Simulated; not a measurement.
The same ligand exchange along the group Al, Ga, In.

Gas-phase electronic energies from the program, PBE0-D4/def2-TZVP geometries. CBS: MP2 limit from def2 TZ/QZ plus the TZ coupled-cluster correction, frozen cores. This one scheme is used for every species. DFT in def2-TZVPP. def2 core potentials past Kr. For Ga, In, Se outer-core shells are correlated without core-valence functions, which leaves a few kJ/mol of doubt a bond. Scalar relativity is left out up to krypton. Each species was taken in one conformer, which may not be the lowest.

```json
{"reaction": "`[AlH2][SiH2][SiH3]` + `O=C(O)[SeH]` → `O=C([SeH])O[SiH3]` + `[AlH2][SiH3]`", "CCSD(T)/CBS(def2) (kJ/mol)": "-69"}
{"reaction": "`[SiH3][SiH2][GaH2]` + `O=C(O)[SeH]` → `O=C([SeH])O[SiH3]` + `[SiH3][GaH2]`", "CCSD(T)/CBS(def2) (kJ/mol)": "-69"}
{"reaction": "`[SiH3][SiH2][InH2]` + `O=C(O)[SeH]` → `O=C([SeH])O[SiH3]` + `[SiH3][InH2]`", "CCSD(T)/CBS(def2) (kJ/mol)": "?"}
```

(1) Fill in the missing values. (Best estimate.)

Largest T1 diagnostic: 0.014, for `[SiH3][SiH2][InH2]`.

Answers

(1) Computed: `[SiH3][SiH2][InH2]` + `O=C(O)[SeH]` → `O=C([SeH])O[SiH3]` + `[SiH3][InH2]`: -67.5 kJ/mol.

Wall-clock times of runs on species here (6 to 10 atoms): PBE0-D4/def2-TZVPP single point (8 runs), 1.1 to 5.5 s each on 2 to 4 threads; PBE0-D4/def2-TZVP vibrational analysis (7 runs), 37 s to 3.1 min each on 2 threads. They ran on various Arm Neoverse and Intel Xeon processors (where recorded). Some hosts were shared, so the times are rough. The program was a development build.
